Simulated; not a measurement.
Reactions of `CC[CH2][GeH3]`.

Gas-phase electronic energies from the program, PBE0-D4/def2-TZVP geometries. CBS: MP2 limit from def2 TZ/QZ plus the TZ coupled-cluster correction, frozen cores. This one scheme is used for every species. Functionals use def2-TZVPP. B3LYP here is the variant with VWN-RPA as its local correlation; programs differ in this. Open shells (•) are unrestricted, without spin–orbit coupling. def2 core potentials past Kr. For Ga, Ge, In outer-core shells are correlated without core-valence functions, which leaves a few kJ/mol of doubt a bond. Scalar relativity is left out up to krypton. One conformer a species, not always the lowest. Close contacts that the SMILES don't draw, and that count in the energies: Ga···O 2.12 Å in `OC[O][GaH][F]`.

```csv
reaction,B3LYP-D4 (kJ/mol),HF/CBS(def2) (kJ/mol)
`CC[CH2][GeH3]` + `C#CC` → `C#CC[CH2][GeH3]` + ethane,3,3
`CC[CH2][GeH3]` → `[CH2][CH2][GeH3]`• + `[CH3]`•,367,260
`CC[CH2][GeH3]` + `C=CS` → `C=C[S][GeH3]` + propane,-66,-70
`CC[CH2][GeH3]` + `N[SiH](S)Cl` → `N[SiH](Cl)[GeH3]` + `CCCS`,78,87
`CC[CH2][GeH3]` + `[F][InH2]` → `[F][InH][GeH3]` + propane,-80,-78
`CC[CH2][GeH3]` + acetylene → `C#CC[CH2][GeH3]` + CH₄,-34,-29
`CC[CH2][GeH3]` + H₂O → `O[CH2][GeH3]` + ethane,56,49
`CC[CH2][GeH3]` + `C=CNC` → `C=C[N](C)[GeH3]` + propane,-30,-30
`CC[CH2][GeH3]` + `OC[O][GaH][F]` → `[F][GaH][O][GeH3]` + `CCCCO`,-45,-63
`CC[CH2][GeH3]` → `C[CH2][GeH3]` + `[CH2]` (triplet),428,290
```

**Question.** Give the CCSD(T)/CBS values in the same order. (Best estimate.)

**Answer.** The calculation gave: 4, 393, -60, 85, -75, -27, 71, -29, -40, 438 kJ/mol.

Largest T1 diagnostic: 0.016, for `[F][InH2]`.

Wall times of runs on species here (3 to 15 atoms): PBE0-D4/def2-TZVPP single point (25 runs), 0.2 to 6.5 s each on 2 to 4 threads, plus one NVIDIA H100 GPU for one of the runs; PBE0-D4/def2-TZVP vibrational analysis (23 runs), 0.8 s to 4.1 min each on 2 to 4 threads. They ran on various AMD EPYC, Arm Neoverse and Intel Xeon processors (where recorded). Some hosts and some GPUs were shared with other jobs. The program was a development build.
